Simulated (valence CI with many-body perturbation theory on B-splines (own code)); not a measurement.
## Energy levels of Cn81+

Calculated by relativistic CI+MBPT: three valence electrons over a frozen Dirac-Fock core [Ar] 3d10, a basis of 11 s, 11 p, 10 d, 8 f, 5 g, 2 h functions for each j, with the one-electron correlation potential Σ1, the two-electron term Σ2, the three-electron term Σ3, Breit, model QED; selected CI, second order for the rest, scaled by the run's own slope (own B-spline code, finite nucleus).

The last digits are not significant, and no measured levels were compared; by estimate large intervals hold to a few tenths of a per cent, small ones and those within an open d or f shell to about a per cent. The list stops below the first excitations out of the core. The start configuration was taken from a lighter ion of the sequence.

Levels 1 to 45 of 140, with energies above the lowest level, (4s^2 4p1/2) J=1/2. "Leading %" is the weight of the configuration and term that name the level; weights of strongly mixed levels are sums over their largest components and can fall short, so below about 35 % the name and the second component can differ from the true leading terms, or belong to a minority configuration. In the jj column 3d3/2^4 stands for four electrons in 3d with j = 3/2. Lifetimes count E1, E2, E3, M1 and M2 decay at the calculated energies, and are blank where another channel may lead or the interval is too uncertain; long ones can be off by a factor of two.

```csv
No.,Configuration,Term,J,E (eV),Leading %,Lifetime,Second component,g,Leading jj
1,4s2 4p,2P°,1/2,0.0,100,,,0.643,4s^2 4p1/2 (100 %)
2,4s 4p2,4P,1/2,210.7,47,8.25 ps,33 % 4s 4p2 2S,2.018,4s 4p1/2^2 (100 %)
3,4s2 4p,2P°,3/2,964.7,100,87.2 ps,,1.319,4s^2 4p3/2 (100 %)
4,4s 4p2,4P,3/2,1148.6,87,2.26 ps,11 % 4s 4p2 2D,1.607,4s 4p1/2 4p3/2 (100 %)
5,4s 4p2,2D,5/2,1164.9,65,18.7 ps,35 % 4s 4p2 4P,1.321,4s 4p1/2 4p3/2 (99 %)
6,4s 4p2,2D,3/2,1184.4,54,48.2 fs,38 % 4s 4p2 2P,1.018,4s 4p1/2 4p3/2 (95 %)
7,4s 4p2,2P,1/2,1187.6,68,28.1 fs,32 % 4s 4p2 4P,1.305,4s 4p1/2 4p3/2 (100 %)
8,4s2 4d,2D,3/2,1273.4,95,22.3 fs,,0.795,4s^2 4d3/2 (95 %)
9,4p3,2P°,3/2,1394.3,46,70.2 fs,26 % 4p3 2D°,1.303,4p1/2^2 4p3/2 (94 %)
10,4s 4p 4d,4F°,3/2,1441.4,75,678 fs,19 % 4s 4p 4d 2D°,0.515,4s 4p1/2 4d3/2 (98 %)
11,4s2 4d,2D,5/2,1443.0,99,424 fs,,1.188,4s^2 4d5/2 (99 %)
12,4s 4p 4d,4F°,5/2,1457.5,37,7.07 ps,37 % 4s 4p 4d 2F°,1.005,4s 4p1/2 4d3/2 (100 %)
13,4s 4p 4d,4D°,1/2,1480.8,52,24.3 fs,42 % 4s 4p 4d 2P°,0.424,4s 4p1/2 4d3/2 (100 %)
14,4s 4p 4d,2P°,3/2,1485.9,32,19.5 fs,27 % 4s 4p 4d 4D°,1.226,4s 4p1/2 4d3/2 (96 %)
15,4s 4p 4d,4P°,5/2,1628.6,38,439 fs,32 % 4s 4p 4d 4D°,1.349,4s 4p1/2 4d5/2 (100 %)
16,4s 4p 4d,2F°,7/2,1642.0,41,496 fs,36 % 4s 4p 4d 4F°,1.225,4s 4p1/2 4d5/2 (99 %)
17,4s 4p 4d,2F°,5/2,1652.1,50,451 fs,24 % 4s 4p 4d 2D°,1.033,4s 4p1/2 4d5/2 (99 %)
18,4s 4p 4d,2P°,3/2,1654.6,40,292 fs,31 % 4s 4p 4d 2D°,1.121,4s 4p1/2 4d5/2 (98 %)
19,4p2 4d,2D,3/2,1681.8,43,2.34 ps,32 % 4p2 4d 4F,0.781,4p1/2^2 4d3/2 (99 %)
20,4s2 4f,2F°,5/2,1749.5,99,672 fs,,0.845,4s^2 4f5/2 (99 %)
21,4s2 4f,2F°,7/2,1806.1,99,1.28 ps,,1.131,4s^2 4f7/2 (99 %)
22,4p2 4d,2D,5/2,1866.9,36,448 fs,18 % 4p2 4d 4D,1.184,4p1/2^2 4d5/2 (97 %)
23,4s 4p 4f,4G,5/2,1932.5,67,593 fs,11 % 4s 4p 4f 4F,0.694,4s 4p1/2 4f5/2 (99 %)
24,4s 4p 4f,2G,7/2,1946.6,36,643 fs,36 % 4s 4p 4f 4G,0.985,4s 4p1/2 4f5/2 (99 %)
25,4s 4p 4f,2D,5/2,1954.9,31,629 fs,25 % 4s 4p 4f 2F,1.058,4s 4p1/2 4f5/2 (99 %)
26,4s 4p 4f,4F,3/2,1955.6,46,522 fs,42 % 4s 4p 4f 2D,0.650,4s 4p1/2 4f5/2 (100 %)
27,4s 4p 4f,4D,7/2,1992.5,39,1.40 ps,28 % 4s 4p 4f 4F,1.220,4s 4p1/2 4f7/2 (100 %)
28,4s 4p 4f,2G,9/2,2006.7,42,1.50 ps,32 % 4s 4p 4f 4G,1.174,4s 4p1/2 4f7/2 (100 %)
29,4s 4p 4f,2G,7/2,2011.0,44,1.29 ps,28 % 4s 4p 4f 2F,1.048,4s 4p1/2 4f7/2 (99 %)
30,4s 4p 4f,2D,5/2,2013.9,42,1.02 ps,29 % 4s 4p 4f 2F,1.067,4s 4p1/2 4f7/2 (97 %)
31,4s 4p2,4P,5/2,2121.9,65,114 fs,35 % 4s 4p2 2D,1.445,4s 4p3/2^2 (100 %)
32,4s 4p2,2S,1/2,2151.4,67,39.1 fs,21 % 4s 4p2 4P,1.962,4s 4p3/2^2 (100 %)
33,4s 4p2,2P,3/2,2156.5,57,19.0 fs,32 % 4s 4p2 2D,1.187,4s 4p3/2^2 (100 %)
34,4p2 4f,2F°,5/2,2170.0,42,506 fs,29 % 4p2 4f 4G°,0.843,4p1/2^2 4f5/2 (99 %)
35,4p2 4f,2F°,7/2,2230.4,38,1.05 ps,17 % 4p2 4f 4F°,1.131,4p1/2^2 4f7/2 (100 %)
36,4p3,4S°,3/2,2350.0,54,21.1 fs,44 % 4p3 2D°,1.447,4p1/2 4p3/2^2 (98 %)
37,4p3,2D°,5/2,2352.5,92,30.5 fs,,1.180,4p1/2 4p3/2^2 (92 %)
38,4p3,2P°,1/2,2367.1,95,25.8 fs,,0.652,4p1/2 4p3/2^2 (95 %)
39,4s 4p 4d,4D°,3/2,2421.9,45,29.6 fs,33 % 4s 4p 4d 4P°,1.260,4s 4p3/2 4d3/2 (100 %)
40,4s 4p 4d,4P°,1/2,2422.5,82,33.4 fs,16 % 4s 4p 4d 4D°,2.183,4s 4p3/2 4d3/2 (99 %)
41,4s 4p 4d,4D°,5/2,2423.4,42,25.1 fs,25 % 4s 4p 4d 4F°,1.212,4s 4p3/2 4d3/2 (95 %)
42,4s 4p 4d,2F°,7/2,2430.3,46,33.1 fs,42 % 4s 4p 4d 4F°,1.200,4s 4p3/2 4d3/2 (99 %)
43,4s 4p 4d,2D°,3/2,2451.9,58,15.2 fs,17 % 4s 4p 4d 4P°,0.982,4s 4p3/2 4d3/2 (98 %)
44,4s 4p 4d,2F°,5/2,2458.0,63,13.5 fs,16 % 4s 4p 4d 2D°,0.954,4s 4p3/2 4d3/2 (97 %)
45,4s 4p 4d,2P°,1/2,2461.3,69,13.2 fs,23 % 4s 4p 4d 4D°,0.581,4s 4p3/2 4d3/2 (96 %)
```

The ionisation energy to 4s2 1S_0 of the next ion comes out as 7767.4 eV. All 140 levels together are meant to be complete up to 3258.8 eV.

Timing: the calculation behind this took 88 s (wall time) on one thread of Arm Neoverse V2. The host was shared with other jobs.
